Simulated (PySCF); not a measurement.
C₅H₁₂Si (SMILES C=C[Si](C)(C)C), singlet, at a GFN2-xTB geometry; PySCF with M06L/3-21G.

A correct input:

Input for PySCF:
```python
from pyscf import gto, scf, dft

mol = gto.M(
    atom='''
C     2.09969304   -0.88807633    1.07024251
C     1.47938131    0.16669378    0.56540590
Si   -0.27822790    0.14471539   -0.14823312
C    -0.70932913    1.91047222   -0.72535719
C    -1.51414155   -0.41817328    1.19381653
C    -0.35896631   -1.05961472   -1.62774492
H     3.10234198   -0.84227493    1.46909345
H     1.62846602   -1.85714423    1.10860404
H     2.01189694    1.11072167    0.55795147
H    -1.70950775    1.95608508   -1.14523564
H    -0.01891182    2.25685325   -1.48854468
H    -0.66873842    2.61671776    0.09848447
H    -1.50559261    0.25399108    2.04664380
H    -2.52948007   -0.44910483    0.80955198
H    -1.27089795   -1.41123062    1.55889485
H     0.32384535   -0.76219016   -2.41800042
H    -0.09054437   -2.06777118   -1.32728167
H    -1.35751067   -1.09847816   -2.05307519
''',
    basis='3-21g',
    verbose=3,
)

mf = dft.RKS(mol)
mf.xc = 'm06l'
mf.kernel()
```

It converges to -484.64721 Eh.

Edit:
```diff
 mf.xc = 'm06l'
+mf.grids.level = 0
 mf.kernel()
```

Question: Predict the outcome of the edited job.

Answer: grids.level = 0 is too coarse. The run ends without an error, but with the wrong result: -484.69817 Eh against -484.64721 Eh for the correct input (-31.98 kcal/mol). Signs: electrons on the grid 56.011 in place of 56.000.

Edit:
```diff
     basis='3-21g',
+    spin=2,
 )
-mf = dft.RKS(mol)
+mf = dft.UKS(mol)
 mf.xc = 'm06l'
```

Question: What does the program do after this edit?

Answer: The spin was typed as 2, another state of the same parity. The run ends without an error, but with the wrong result: -484.48413 Eh against -484.64721 Eh for the correct input (102.3 kcal/mol). Signs: electrons (alpha, beta) 29, 27 in place of 28, 28; <S^2> 2.01 in place of 0.00.

Edit:
```diff
 mf.xc = 'm06l'
+mf.max_cycle = 2
 mf.kernel()
```

Question: Predict the outcome of the edited job.

Answer: max_cycle is too small for the SCF. The run doesn't converge: `SCF not converged.`.
